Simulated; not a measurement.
Ag I, 47 electrons, occupied as [Kr] 4d10 5s1. Calculated with a radial shooting solver on a logarithmic mesh with Libxc functionals: non-relativistic Kohn-Sham, LDA (Slater exchange, Perdew-Zunger correlation), spin-polarised, spherical densities, point nucleus; open shells are filled with parallel spins first (spin-orbit coupling, left out, can overturn this in heavy ions); relativity is left out, which matters for an element this heavy.

Unscreened Slater integrals over Kohn-Sham orbitals (eV). They are taken over the spin-up orbitals. Empty in this configuration: 5p.

\begin{tabular}{lr}
integral & value \\ \hline
F0(5s,5s) & 7.5786 \\
F0(5s,4d) & 9.4882 \\
G2(5s,4d) & 1.4057 \\
F0(5s,4p) & 9.7964 \\
G1(5s,4p) & 0.45601 \\
F0(5s,4s) & 9.8442 \\
G0(5s,4s) & 0.30524 \\
F0(5s,5p) & 5.9864 \\
G1(5s,5p) & 3.4833 \\
F0(4d,4d) & 17.711 \\
F2(4d,4d) & 8.5588 \\
F4(4d,4d) & 5.5205 \\
F0(4d,4p) & 20.308 \\
F2(4d,4p) & 9.7864 \\
G1(4d,4p) & 12.291 \\
G3(4d,4p) & 7.4607 \\
F0(4d,4s) & 20.833 \\
G2(4d,4s) & 9.0884 \\
F0(4d,5p) & 6.7360 \\
F2(4d,5p) & 1.3682 \\
G1(4d,5p) & 0.59010 \\
G3(4d,5p) & 0.44038 \\
F0(4p,4p) & 24.155 \\
F2(4p,4p) & 12.611 \\
F0(4p,4s) & 25.006 \\
G1(4p,4s) & 17.012 \\
F0(4p,5p) & 6.8446 \\
F2(4p,5p) & 0.88506 \\
G0(4p,5p) & 0.13902 \\
G2(4p,5p) & 0.17041 \\
F0(4s,4s) & 25.957 \\
F0(4s,5p) & 6.8624 \\
G1(4s,5p) & 0.18060 \\
F0(5p,5p) & 5.1038 \\
F2(5p,5p) & 2.5653 \\
\end{tabular}

Cost: the run behind this took 0.18 s on one thread of Arm Neoverse V2. The host was shared, so the time is rough.
